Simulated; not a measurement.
S, configuration [Ne] 3s2 3p4. Calculated with a radial shooting solver on a logarithmic mesh with Libxc functionals: non-relativistic Kohn-Sham, r2SCAN, spin-polarised, spherical densities, point nucleus; open shells are filled with parallel spins first; meta-GGA in the generalised Kohn-Sham scheme.

Local quantities along the radius. ELF = 1/(1 + alpha^2) is the electron localisation function; alpha = (tau - tau_W)/tau_unif compares the Pauli kinetic energy density with that of the uniform gas (summed over spins); -r V(r) is the screened charge that the Kohn-Sham potential of spin up presents (atomic units); r v_xc is r times the local exchange-correlation potential of spin up (hartree bohr, multiplicative part alone); 4 pi r^2 rho is in e/bohr.

r (bohr)    ELF     alpha  -r V(r)    r v_xc  4 pi r^2 rho
0.003546  1.000  0.009980    15.88  -0.08639        0.3767
0.00403   1.000   0.01019    15.86  -0.09364        0.4791
0.004544  1.000   0.01042    15.83   -0.1012        0.5992
0.005164  1.000   0.01070    15.80   -0.1103        0.7588
0.005822  1.000   0.01101    15.78   -0.1198        0.9445
0.006617  1.000   0.01139    15.74   -0.1311         1.189
0.007461  1.000   0.01181    15.70   -0.1428         1.472
0.008412  1.000   0.01231    15.66   -0.1558         1.815
0.009561  1.000   0.01293    15.61   -0.1712         2.260
0.01078   1.000   0.01364    15.55   -0.1871         2.764
0.01225   1.000   0.01453    15.49   -0.2056         3.406
0.01381   1.000   0.01556    15.42   -0.2247         4.119
0.0157    1.000   0.01689    15.33   -0.2469         5.010
0.0177    1.000   0.01843    15.24   -0.2694         5.976
0.01996   1.000   0.02034    15.14   -0.2936         7.070
0.02269   0.999   0.02292    15.03   -0.3213         8.374
0.02558   0.999   0.02603    14.90   -0.3488         9.711
0.02907   0.999   0.03035    14.75   -0.3796         11.23
0.03278   0.999   0.03573    14.59   -0.4098         12.69
0.03725   0.998   0.04352    14.40   -0.4429         14.24
0.042     0.997   0.05364    14.21   -0.4746         15.59
0.04736   0.995   0.06787    14.00   -0.5066         16.76
0.05382   0.992   0.09001    13.75   -0.5410         17.71
0.06069   0.986    0.1211    13.50   -0.5739         18.23
0.06897   0.971    0.1722    13.22   -0.6103         18.31
0.07777   0.942    0.2476    12.93   -0.6452         17.92
0.08839   0.876    0.3759    12.59   -0.6730         17.05
0.09966   0.757    0.5661    12.21   -0.6564         15.90
0.1124    0.580    0.8503    11.73   -0.5620         14.60
0.1277    0.387     1.258    11.21   -0.4826         13.30
0.144     0.269     1.649    10.82   -0.5322         12.41
0.1636    0.224     1.862    10.37   -0.5812         12.04
0.1845    0.249     1.736    9.966   -0.6722         12.34
0.2097    0.349     1.365    9.408   -0.6774         13.32
0.2364    0.499     1.002    8.991   -0.8141         14.67
0.2666    0.650    0.7334    8.509   -0.9033         16.10
0.303     0.765    0.5540    7.939   -0.9510         17.29
0.3416    0.827    0.4578    7.391   -0.9751         17.70
0.3883    0.858    0.4068    6.835    -1.008         17.12
0.4378    0.864    0.3970    6.334    -1.028         15.59
0.4976    0.843    0.4317    5.816    -1.023         13.12
0.561     0.777    0.5354    5.336   -0.9848         10.39
0.6325    0.615    0.7907    4.723   -0.7815         7.696
0.7189    0.320     1.456    4.134   -0.6055         5.316
0.8106    0.130     2.592    3.747   -0.5950         3.811
0.9212    0.085     3.291    3.408   -0.6574         3.035
1.039     0.149     2.386    2.846   -0.4774         2.929
1.181     0.420     1.174    2.888   -0.9274         3.186
1.331     0.705    0.6469    2.605    -1.018         3.466
1.501     0.831    0.4513    2.271    -1.036         3.572
1.706     0.868    0.3905    1.959    -1.058         3.396
1.923     0.865    0.3949    1.708    -1.071         2.981
2.186     0.837    0.4413    1.464    -1.049         2.370
2.464     0.784    0.5243    1.269    -1.008         1.759
2.801     0.690    0.6711    1.088   -0.9395         1.169
3.158     0.555    0.8963   0.9131   -0.8315        0.7314
3.561     0.384     1.268   0.6286   -0.5872        0.4190
4.047     0.206     1.962   0.2102   -0.1919        0.2087
4.563     0.092     3.147   0.1284   -0.1206       0.09812
5.186     0.032     5.528   0.1972   -0.1944       0.03912
5.847     0.010     9.980   0.1789   -0.1780       0.01471
6.646     0.002     20.25   0.1320   -0.1317      0.004528
7.493     0.001     42.64  0.08665  -0.08658      0.001306

On this mesh the ELF has minima near r = 0.16, 0.92 bohr, which separate the shells, and maxima near 0.44 (0.86), 1.7 (0.87).

Timing: the calculation behind this needed 0.11 s on one thread (processor not recorded).
